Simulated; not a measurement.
The numbers below are computed, except where a source is named.
Th, configuration [Rn] 6d2 7s2. Code: a radial shooting solver on a logarithmic mesh with Libxc functionals. Model: scalar-relativistic Kohn-Sham, LB94 model potential, spin-polarised, spherical densities, finite nucleus; open shells are filled with parallel spins first (spin-orbit coupling, left out, can overturn this in heavy ions); Fermi nuclear charge, rms radius 5.7848 fm.

Radial electron density D(r) = 4 pi r^2 rho(r):

r (bohr)  D(r) (e/bohr)   spin D(r)
0.001702          38.72  -0.0000142
0.002343          55.80  -0.0000204
0.003227          76.91  -0.0000286
0.004409          99.22  -0.0000388
0.006071          119.0  -0.0000538
0.008361          129.0  -0.0000789
0.01151           125.3   -0.000119
0.01573           115.5   -0.000134
0.02166           118.6    0.000167
0.02983           147.5     0.00193
0.04108           175.0     0.00794
0.05612           161.6      0.0208
0.07729           138.9      0.0356
0.1064            161.8      0.0297
0.1466            153.1     0.00218
0.2002            103.8      0.0220
0.2758            116.1      0.0731
0.3798            97.50      0.0163
0.523             47.21      0.0454
0.7145            35.40       0.184
0.9839            21.22      0.0460
1.355             10.66      0.0902
1.866             6.445       0.603
2.549             3.046       0.808
3.511             1.396       0.504
4.835            0.5456       0.167
6.658            0.1039      0.0245
9.096          0.007086     0.00126
12.53         0.0001053   0.0000136

D(r) has 4 maxima, at r = 0.00898, 0.0438, 0.122, 0.304 bohr, and minima at 0.0179, 0.0773, 0.217 bohr, inside which lie 1.85, 10.90, 30.22 electrons.

The run behind this took 4.2 s of wall time on one thread (processor not recorded).
